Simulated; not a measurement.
The neptunium ion Np2+, configuration [Hg] 5f6 6p5 (not the ground configuration).

Calculated with a radial shooting solver on a logarithmic mesh with Libxc functionals: Dirac Kohn-Sham, RPBE, spin-unpolarised, spherical densities, finite nucleus; open shells fill j = l - 1/2 first; Fermi nuclear charge, rms radius 5.7436 fm.

Energy parts (eV):
| part | energy |
|---|---|
| total | -785307.89 |
| kinetic | 965921.39 |
| electron-nucleus | -2029737.95 |
| Hartree | 291811.58 |
| exchange-correlation | -13302.91 |

Orbitals (lengths in bohr, moments of r in powers of bohr; r(90%) holds 90 % of the orbital's charge):
1s1/2: occ. 2; eigenvalue (eV) -118746.0; r(90%) 0.0249
2s1/2: occ. 2; eigenvalue (eV) -22276.50; r(90%) 0.0881
2p1/2: occ. 2; eigenvalue (eV) -21511.13; r(90%) 0.0762
2p3/2: occ. 4; eigenvalue (eV) -17472.63; r(90%) 0.0899
3s1/2: occ. 2; eigenvalue (eV) -5648.597; r(90%) 0.214
3p1/2: occ. 2; eigenvalue (eV) -5295.277; r(90%) 0.206
3p3/2: occ. 4; eigenvalue (eV) -4362.137; r(90%) 0.232
3d3/2: occ. 4; eigenvalue (eV) -3796.480; r(90%) 0.207
3d5/2: occ. 6; eigenvalue (eV) -3608.201; r(90%) 0.214
4s1/2: occ. 2; eigenvalue (eV) -1453.960; r(90%) 0.451
4p1/2: occ. 2; eigenvalue (eV) -1293.188; r(90%) 0.453
4p3/2: occ. 4; eigenvalue (eV) -1048.631; r(90%) 0.504
4d3/2: occ. 4; eigenvalue (eV) -791.0411; r(90%) 0.512
4d5/2: occ. 6; eigenvalue (eV) -746.1872; r(90%) 0.527
4f5/2: occ. 6; eigenvalue (eV) -407.4846; r(90%) 0.534
4f7/2: occ. 8; eigenvalue (eV) -395.6884; r(90%) 0.542
5s1/2: occ. 2; eigenvalue (eV) -329.9604; r(90%) 0.924
5p1/2: occ. 2; eigenvalue (eV) -266.9611; r(90%) 0.968
5p3/2: occ. 4; eigenvalue (eV) -208.5920; r(90%) 1.08
5d3/2: occ. 4; eigenvalue (eV) -116.1353; r(90%) 1.24
5d5/2: occ. 6; eigenvalue (eV) -107.5176; r(90%) 1.28
6s1/2: occ. 2; eigenvalue (eV) -58.9105; r(90%) 2.08
6p1/2: occ. 2; eigenvalue (eV) -41.0981; r(90%) 2.36
6p3/2: occ. 3; eigenvalue (eV) -32.1068; r(90%) 2.72
5f5/2: occ. 6; eigenvalue (eV) -13.5055; r(90%) 2.48
5f7/2: occ. 0; eigenvalue (eV) -12.6644; r(90%) 2.60

The highest occupied level is 5f5/2 at -13.506 eV. The density falls to 0.001 e/bohr^3 at r = 3.87 bohr. Summed over all electrons, <r^2> = 57.78 bohr^2, which gives a Langevin (diamagnetic) susceptibility term of -45.8 x 10^-6 cm^3/mol.

The calculation behind this took 0.24 s of wall time on one thread (processor not recorded).
